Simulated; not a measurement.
All-electron atom: Be I in [He] 2s2. Method: scalar-relativistic Kohn-Sham, PBE, spin-polarised, spherical densities, finite nucleus; Fermi nuclear charge, rms radius 2.519 fm; computed with a radial shooting solver on a logarithmic mesh with Libxc functionals.

Local quantities along the radius. ELF = 1/(1 + alpha^2) is the electron localisation function; alpha = (tau - tau_W)/tau_unif compares the Pauli kinetic energy density with that of the uniform gas (summed over spins). tau is taken from the large components.

```
   r/bohr * ELF (the largest magnitude, 1, reaches the edge; | marks zero)
  0.01255 |                                                      *
  0.01558 |                                                      *
  0.01949 |                                                      *
  0.02418 |                                                      *
  0.03002 |                                                      *
  0.03725 |                                                      *
  0.04661 |                                                      *
  0.05784 |                                                      *
  0.07179 |                                                      *
   0.0891 |                                                      *
   0.1115 |                                                      *
   0.1383 |                                                      *
   0.1717 |                                                      *
   0.2148 |                                                      *
   0.2666 |                                                      *
   0.3309 |                                                      *
   0.4106 |                                                      *
   0.5137 |                                                     *
   0.6376 |                                           *
   0.7913 |       *
   0.9821 |*
    1.229 |   *
    1.525 |                                      *
    1.893 |                                                      *
    2.349 |                                                      *
    2.939 |                                                      *
    3.647 |                                                      *
    4.527 |                                                      *
    5.663 |                                                      *
    7.028 |                                                      *
    8.723 |                                                      *
```

On this mesh the ELF has minima near r = 0.98 bohr, which separate the shells.

The run behind this took 0.07 s on one thread (processor not recorded).
